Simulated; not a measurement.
Results of a calculation; reference values are marked as such.
All-electron atom: Rn I in [Rn]. Level of theory: scalar-relativistic Kohn-Sham, PBEsol, spin-polarised, spherical densities, finite nucleus; Fermi nuclear charge, rms radius 5.6915 fm; hard spherical wall at 5 bohr (a radial shooting solver on a logarithmic mesh with Libxc functionals).

Unscreened Slater integrals over Kohn-Sham orbitals (hartree). They are taken over the spin-up orbitals. Empty in this configuration: 6d.

integral,value
"F0(6p,6p)",0.38619
"F2(6p,6p)",0.21326
"F0(6p,6s)",0.42326
"G1(6p,6s)",0.26272
"F0(6p,5d)",0.47241
"F2(6p,5d)",0.14739
"G1(6p,5d)",0.049210
"G3(6p,5d)",0.043784
"F0(6p,5p)",0.48318
"F2(6p,5p)",0.11760
"G0(6p,5p)",0.019299
"G2(6p,5p)",0.026246
"F0(6p,6d)",0.33481
"F2(6p,6d)",0.17486
"G1(6p,6d)",0.19148
"G3(6p,6d)",0.12461
"F0(6s,6s)",0.48179
"F0(6s,5d)",0.57249
"G2(6s,5d)",0.10662
"F0(6s,5p)",0.59205
"G1(6s,5p)",0.046552
"F0(6s,6d)",0.35195
"G2(6s,6d)",0.092075
"F0(5d,5d)",0.83532
"F2(5d,5d)",0.44038
"F4(5d,5d)",0.29694
"F0(5d,5p)",0.91619
"F2(5d,5p)",0.47174
"G1(5d,5p)",0.58189
"G3(5d,5p)",0.36462
"F0(5d,6d)",0.37568
"F2(5d,6d)",0.084128
"F4(5d,6d)",0.035746
"G0(5d,6d)",0.017162
"G2(5d,6d)",0.021834
"G4(5d,6d)",0.018185
"F0(5p,5p)",1.0314
"F2(5p,5p)",0.55697
"F0(5p,6d)",0.38216
"F2(5p,6d)",0.067927
"G1(5p,6d)",0.029208
"G3(5p,6d)",0.021293
"F0(6d,6d)",0.30741
"F2(6d,6d)",0.18180
"F4(6d,6d)",0.12844

Timing: the run behind this took 0.31 s of wall time on one thread (processor not recorded).
